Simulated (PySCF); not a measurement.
C2H6F2Si, SMILES C[Si@H](F)CF. Heavy atoms are numbered as in [CH3:1][Si@H:2]([F:3])[CH2:4][F:5]. Hydrogens are named by the atom that carries them.

Geometry optimised at ωB97X-D3(BJ)/def2-SVP. The structure was generated by enumeration; whether it is a known compound was not checked. The values are those of a single conformer.

Computed with PBE/def2-TZVP (PySCF).

ESP charges are fitted to the potential on shells at 1.4 to 2.0 van der Waals radii. Atomic charges (e), one atom of each kind:

```tsv
atom	IAO	Löwdin	ESP fit	meta-Löwdin
C1 (CH3)	-0.76	-0.45	-0.84	-0.62
Si2 (SiH)	1.20	0.17	0.76	1.03
F3	-0.52	0.00	-0.30	…
C4 (CH2)	-0.28	-0.45	-0.19	…
F5	-0.31	0.09	-0.18	-0.30
H on C1	0.17	0.14	0.23	0.14
H on Si2	-0.14	-0.03	-0.13	…
H on C4	0.15	0.13	0.11	…
```

### Question
What belongs in the gaps? (An estimate is asked for; the answer gives what the named calculation found.)

### Answer

- F3, meta-Löwdin: -0.49
- C4 (CH2), meta-Löwdin: -0.18
- H on Si2, meta-Löwdin: -0.11
- H on C4, meta-Löwdin: 0.12

Computed Mayer and Wiberg (Löwdin basis) orders of the bonds:
| bond | Mayer | Wiberg |
|---|---|---|
| C1–Si2 | 1.00 | 1.23 |
| Si2–F3 | 1.11 | 1.69 |
| Si2–C4 | 0.98 | 1.12 |
| C4–F5 | 1.00 | 1.67 |
